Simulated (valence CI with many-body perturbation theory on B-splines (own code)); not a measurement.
# Which ion has this spectrum?

A relativistic CI+MBPT calculation for an atom or ion with 41 electrons gives these levels (cm⁻¹):

| J | Parity | E | g |
| --- | --- | --- | --- |
| 5/2 | even | 0 | 1.21 |
| 5/2 | even | 980269 | 1.31 |
| 7/2 | even | 1039252 | 1.17 |
| 3/2 | even | 1050026 | 1.10 |
| 11/2 | even | 1050428 | 1.09 |
| 9/2 | even | 1079421 | 1.12 |
| 5/2 | even | 1101452 | 1.12 |
| 7/2 | even | 1121609 | 1.05 |
| 1/2 | even | 1129787 | 1.68 |
| 3/2 | even | 1226665 | 0.81 |
| 5/2 | even | 2011662 | 1.35 |
| 7/2 | even | 2062145 | 1.21 |
| 11/2 | even | 2067677 | 1.09 |
| 9/2 | even | 2076334 | 1.14 |

The energies are calculated, and their last digits are not significant.

**Question.** Which is it?
A. Sg65+
B. Db64+
C. Bh66+
D. Hs67+

**Answer.** D. Hs67+, ground level (4d3/2^4 4d5/2) J=5/2.

Timing: the run behind this took 3.3 min of wall time on one thread of Intel Xeon at 2.3 GHz. The host was shared, so the time is rough.
